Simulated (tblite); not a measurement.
A tight-binding relaxation on `C=CC[C@@H]1C[C@@H]1[Al@@H-]([NH3+])[Cl]`.

Computed with GFN2-xTB geometry optimisation, gas phase (tblite 0.8.0). Start geometry: from a force field or distance geometry. The input is one job of a driver script: a line of settings, then coordinates in Å.

Command:
```bash
OMP_NUM_THREADS=1 python probes_run.py task.json out
```

Input:
```
{"job": {"kind": "relax", "xc": "GFN2-xTB", "basis": "xTB"}, "charge": 0, "multiplicity": 1}
C     -2.976800    -0.175600     1.766100
C     -2.294500     0.167500     0.668600
C     -1.528800    -0.877600    -0.104300
C     -0.840400    -0.225200    -1.325000
C      0.420600    -0.944800    -1.776800
C      0.522100     0.425700    -1.121300
Al     1.539000     0.418000     0.626700
N      3.341500     0.982400     0.318600
Cl     0.580800     1.805300     2.050700
H     -3.031300    -1.204400     2.111200
H     -3.521400     0.586900     2.325500
H     -2.269900     1.202100     0.372400
H     -2.264500    -1.626800    -0.478100
H     -0.823200    -1.403700     0.559200
H     -1.463000     0.198900    -2.133900
H      0.562100    -0.925900    -2.873100
H      0.737000    -1.811200    -1.166900
H      0.737100     1.222200    -1.857800
H      1.555500    -1.051700     1.260000
H      3.345400     1.950400    -0.064000
H      3.788000     0.343000    -0.368100
H      3.874300     0.963900     1.209400
```

Output:
```
step      E/eV     max force
  0    -762.20338    3.515
  1    -762.53200    2.558
  2    -762.81466    1.389
  3    -762.88215    0.765
  4    -762.91653    0.419
  5    -762.93961    0.293
  6    -762.95156    0.218
  7    -762.96081    0.248
  8    -762.96593    0.188
  9    -762.97033    0.157
... (128 lines left out)
138    -763.09481    0.017
139    -763.09487    0.018
140    -763.09494    0.023
141    -763.09503    0.022
142    -763.09512    0.020
143    -763.09519    0.019
144    -763.09524    0.014
145    -763.09528    0.016
146    -763.09532    0.010
147    -763.09535    0.009
```

«max force» is the largest atomic force in eV/Å.

From which step on does the largest force stay under 0.1 eV/Å, and how much energy is left to gain from there?

From step 92 (0.060 eV/Å), 14.1 meV above the end.

Main results: energy lowered by 20.6 kcal/mol over 147 steps; largest atomic force 0.009 eV/Å at the end.

Where do the atoms end?

0.560 Å rms from the input after alignment:
```
atom  x, y, z in Å
C1    -3.4391   -0.0491    1.2522
C2    -2.1641    0.0634    0.9323
C3    -1.3707   -0.9499    0.1765
C4    -0.8184   -0.3336   -1.0899
C5     0.4421   -0.8650   -1.6758
C6     0.4435    0.4864   -0.9809
Al7    1.4256    0.3454    0.7497
N8     3.2811    1.0317    0.0439
Cl9    1.1793    1.5795    2.3640
H10   -4.0140   -0.9253    0.9970
H11   -3.9651    0.7237    1.7868
H12   -1.6061    0.9564    1.1950
H13   -1.9803   -1.8295   -0.0462
H14   -0.5112   -1.2600    0.7922
H15   -1.5883   -0.0015   -1.7803
H16    0.5357   -0.9102   -2.7524
H17    0.9174   -1.6924   -1.1628
H18    0.4686    1.3238   -1.6825
H19    1.9434   -1.0826    1.0938
H20    3.2695    2.0171   -0.2101
H21    3.5582    0.4933   -0.7715
H22    3.9826    0.8980    0.7680
```

Hardware: Arm Neoverse V1, one thread, no GPU, shared host. Cost: 1.5 s.
Labels such as C1 count atoms from 1, the log's own numbers from 0.
